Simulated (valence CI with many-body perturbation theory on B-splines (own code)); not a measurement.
**E1 transitions of Cn XCIX**

Calculated by configuration interaction combined with many-body perturbation theory (CI+MBPT): four valence electrons over a frozen Dirac-Fock core [Ne], radial functions for each j: 11 s, 11 p, 9 d, 7 f, 5 g, 2 h, 1 i, with the one-electron correlation potential Σ1 (screened to all orders), the two-electron term Σ2, the three-electron term Σ3, Breit, model QED; selected single and double excitations, second order for the rest (own B-spline code, finite nucleus).

The last digits are not significant, and no measured levels were compared; by estimate large intervals hold to a few tenths of a per cent, small ones and those within an open d or f shell to about a per cent. The start configuration was taken from a lighter ion of the sequence.

Lines 201 to 250 of 260 in falling wavelength, among levels below 60678 × 10³ cm⁻¹, chosen from the strongest by gf and those to the six lowest levels. Wavelengths and rates use the calculated energies. Electric multipoles are in the length gauge, E1 and E2 with the static RPA response of the core. Weak lines are less certain than strong ones. Lines between different terms over intervals too small for the method are left out, as are lines whose strength nearly cancels. The highest levels of a list are the least certain.

Levels are named by their leading jj configuration (3d3/2^4 stands for four electrons in 3d with j = 3/2), which in mixed levels can hold well under half, so a name can repeat and another be missing. Letters in brackets count levels of one name in rising energy.

```csv
λ vac (Å),Upper,Lower,A (s⁻¹),S (a.u.)
3.177,(3s 3p1/2 3p3/2 3d5/2) J=1 [a],(3s^2 3p1/2 3d3/2) J=2,1.79e+11,8.51e-06
3.175,(3s 3p1/2 3p3/2 3d5/2) J=2 [a],(3s 3p1/2^2 3p3/2) J=2,6.65e+11,5.25e-05
3.172,(3s 3p1/2 3p3/2 3d5/2) J=1 [a],(3s 3p1/2^2 3p3/2) J=1,7.76e+11,3.67e-05
3.170,(3s 3p1/2 3p3/2 3d5/2) J=2 [b],(3s^2 3p1/2 3d3/2) J=2,7.46e+11,5.87e-05
3.165,(3s 3p1/2 3p3/2 3d5/2) J=2 [b],(3s 3p1/2^2 3p3/2) J=1,4.83e+11,3.78e-05
3.163,(3s 3p1/2 3p3/2 3d5/2) J=3 [c],(3s^2 3p1/2 3d3/2) J=2,4.67e+10,5.11e-06
3.163,(3s 3p1/2 3p3/2 3d5/2) J=3 [a],(3s 3p1/2^2 3p3/2) J=2,2.74e+11,2.99e-05
3.157,(3s 3p1/2 3p3/2 3d5/2) J=1 [b],(3s^2 3p1/2 3d3/2) J=2,3.42e+09,1.59e-07
3.152,(3s 3p1/2 3p3/2 3d5/2) J=1 [b],(3s 3p1/2^2 3p3/2) J=1,1.90e+11,8.83e-06
3.151,(3s^2 3p3/2 3d5/2) J=2,(3s^2 3p1/2 3p3/2) J=2,3.18e+11,2.46e-05
3.149,(3s 3p1/2 3p3/2 3d5/2) J=3 [b],(3s 3p1/2^2 3p3/2) J=2,2.42e+09,2.61e-07
3.143,(3s 3p1/2 3p3/2 3d5/2) J=1 [a],(3s 3p1/2^2 3p3/2) J=2,1.39e+10,6.41e-07
3.141,(3s 3p1/2 3p3/2 3d5/2) J=2 [c],(3s^2 3p1/2 3d3/2) J=2,3.12e+10,2.39e-06
3.141,(3s^2 3p3/2 3d5/2) J=2,(3s^2 3p1/2 3p3/2) J=1,9.09e+09,6.95e-07
3.139,(3s 3p1/2 3p3/2 3d5/2) J=3 [d],(3s^2 3p1/2 3d3/2) J=2,1.21e+09,1.29e-07
3.138,(3s 3p1/2 3p3/2 3d5/2) J=1 [c],(3s^2 3p1/2 3d3/2) J=2,6.01e+10,2.75e-06
3.136,(3s 3p1/2 3p3/2 3d5/2) J=2 [b],(3s 3p1/2^2 3p3/2) J=2,7.29e+11,5.55e-05
3.136,(3s 3p1/2 3p3/2 3d5/2) J=2 [c],(3s 3p1/2^2 3p3/2) J=1,2.76e+11,2.10e-05
3.133,(3s 3p1/2 3p3/2 3d5/2) J=1 [c],(3s 3p1/2^2 3p3/2) J=1,7.70e+10,3.51e-06
3.131,(3s 3p1/2 3p3/2 3d5/2) J=0,(3s 3p1/2^2 3p3/2) J=1,3.05e+12,4.61e-05
3.130,(3s 3p1/2 3p3/2 3d5/2) J=3 [c],(3s 3p1/2^2 3p3/2) J=2,1.22e+12,1.29e-04
3.127,(3s^2 3p3/2 3d5/2) J=3,(3s^2 3p1/2 3p3/2) J=2,1.08e+10,1.14e-06
3.124,(3s 3p1/2 3p3/2 3d5/2) J=2 [d],(3s^2 3p1/2 3d3/2) J=2,1.40e+10,1.06e-06
3.124,(3s 3p1/2 3p3/2 3d5/2) J=1 [b],(3s 3p1/2^2 3p3/2) J=2,5.35e+11,2.42e-05
3.119,(3s 3p1/2 3p3/2 3d5/2) J=2 [d],(3s 3p1/2^2 3p3/2) J=1,2.56e+11,1.92e-05
3.111,(3s^2 3p3/2 3d5/2) J=1,(3s^2 3p1/2 3p3/2) J=2,4.92e+11,2.19e-05
3.108,(3s 3p1/2 3p3/2 3d5/2) J=2 [c],(3s 3p1/2^2 3p3/2) J=2,9.59e+10,7.11e-06
3.106,(3s 3p1/2 3p3/2 3d5/2) J=3 [d],(3s 3p1/2^2 3p3/2) J=2,2.24e+10,2.32e-06
3.105,(3s 3p1/2 3p3/2 3d5/2) J=1 [c],(3s 3p1/2^2 3p3/2) J=2,1.56e+10,6.92e-07
3.101,(3s^2 3p3/2 3d5/2) J=1,(3s^2 3p1/2 3p3/2) J=1,2.77e+10,1.22e-06
3.091,(3s 3p1/2 3p3/2 3d5/2) J=2 [d],(3s 3p1/2^2 3p3/2) J=2,4.55e+11,3.32e-05
3.084,(3s 3p1/2 3d3/2^2) J=2 [a],(3s^2 3p1/2 3p3/2) J=2,1.66e+09,1.20e-07
3.081,(3s^2 3d3/2 3d5/2) J=2,(3s^2 3p1/2 3d3/2) J=2,6.71e+10,4.84e-06
3.076,(3s^2 3d3/2 3d5/2) J=2,(3s 3p1/2^2 3p3/2) J=1,4.37e+10,3.14e-06
3.075,(3s^2 3d3/2 3d5/2) J=1,(3s^2 3p1/2 3d3/2) J=2,1.51e+10,6.48e-07
3.074,(3s 3p1/2 3d3/2^2) J=2 [a],(3s^2 3p1/2 3p3/2) J=1,6.00e+10,4.31e-06
3.069,(3s^2 3d3/2 3d5/2) J=1,(3s 3p1/2^2 3p3/2) J=1,7.74e+09,3.31e-07
3.059,(3s^2 3d3/2 3d5/2) J=3,(3s 3p1/2^2 3p3/2) J=2,1.71e+11,1.69e-05
3.054,(3s 3p1/2 3d3/2^2) J=3,(3s^2 3p1/2 3p3/2) J=2,2.10e+11,2.07e-05
3.052,(3p1/2^2 3p3/2 3d3/2) J=2,(3s^2 3p1/2 3p3/2) J=2,2.02e+10,1.42e-06
3.049,(3s^2 3d3/2 3d5/2) J=2,(3s 3p1/2^2 3p3/2) J=2,1.17e+09,8.18e-08
3.047,(3p1/2^2 3p3/2 3d3/2) J=0,(3s^2 3p1/2 3p3/2) J=1,5.43e+10,7.58e-07
3.046,(3p1/2^2 3p3/2 3d3/2) J=1,(3s^2 3p1/2 3p3/2) J=2,6.01e+09,2.51e-07
3.044,(3p1/2^2 3d3/2^2) J=2,(3s^2 3p1/2 3d3/2) J=2,8.55e+10,5.95e-06
3.043,(3s^2 3d3/2 3d5/2) J=1,(3s 3p1/2^2 3p3/2) J=2,1.78e+11,7.41e-06
3.042,(3p1/2^2 3p3/2 3d3/2) J=2,(3s^2 3p1/2 3p3/2) J=1,4.15e+10,2.88e-06
3.039,(3p1/2^2 3d3/2^2) J=2,(3s 3p1/2^2 3p3/2) J=1,1.91e+11,1.32e-05
3.037,(3p1/2^2 3p3/2 3d3/2) J=1,(3s^2 3p1/2 3p3/2) J=1,4.47e+10,1.85e-06
3.031,(3p1/2^2 3p3/2 3d3/2) J=3,(3s^2 3p1/2 3p3/2) J=2,1.14e+09,1.09e-07
3.013,(3p1/2^2 3d3/2^2) J=2,(3s 3p1/2^2 3p3/2) J=2,6.22e+09,4.20e-07
```

Run time: the run behind this needed 3.1 min (wall time) on one thread of Arm Neoverse V2. The host was shared with other jobs, which can slow a run.
